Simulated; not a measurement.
All-electron atom: Cr III in [Ar] 3d4. Method: non-relativistic Kohn-Sham, PW91, spin-polarised, spherical densities, point nucleus; open shells are filled with parallel spins first; computed with a radial shooting solver on a logarithmic mesh with Libxc functionals.

Unscreened Slater integrals over Kohn-Sham orbitals (hartree). They are taken over the spin-up orbitals. Empty in this configuration: 4s.

integral,value
"F0(3d,3d)",0.76990
"F2(3d,3d)",0.35370
"F4(3d,3d)",0.21954
"F0(3d,3p)",0.84550
"F2(3d,3p)",0.39721
"G1(3d,3p)",0.49432
"G3(3d,3p)",0.29788
"F0(3d,3s)",0.86540
"G2(3d,3s)",0.37354
"F0(3d,2p)",1.0845
"F2(3d,2p)",0.19149
"G1(3d,2p)",0.13616
"G3(3d,2p)",0.077167
"F0(3d,4s)",0.41502
"G2(3d,4s)",0.058494
"F0(3p,3p)",0.94383
"F2(3p,3p)",0.47260
"F0(3p,3s)",0.96841
"G1(3p,3s)",0.64254
"F0(3p,2p)",1.2848
"F2(3p,2p)",0.25011
"G0(3p,2p)",0.097358
"G2(3p,2p)",0.10150
"F0(3p,4s)",0.42673
"G1(3p,4s)",0.030199
"F0(3s,3s)",0.99533
"F0(3s,2p)",1.3259
"G1(3s,2p)",0.10744
"F0(3s,4s)",0.42904
"G0(3s,4s)",0.021550
"F0(2p,2p)",3.4991
"F2(2p,2p)",1.6460
"F0(2p,4s)",0.46203
"G1(2p,4s)",0.011245
"F0(4s,4s)",0.33448

Derived for the open shells (J is the average intra-shell exchange parameter used in DFT+U). 3d: Racah B = F2/49 - 5 F4/441 = 0.004729 hartree, C = 35 F4/441 = 0.01742 hartree, C/B = 3.68, F4/F2 = 0.621, J = (F2 + F4)/14 = 0.04095 hartree.

Run time: the run behind this took 0.16 s of wall time on one thread (processor not recorded).
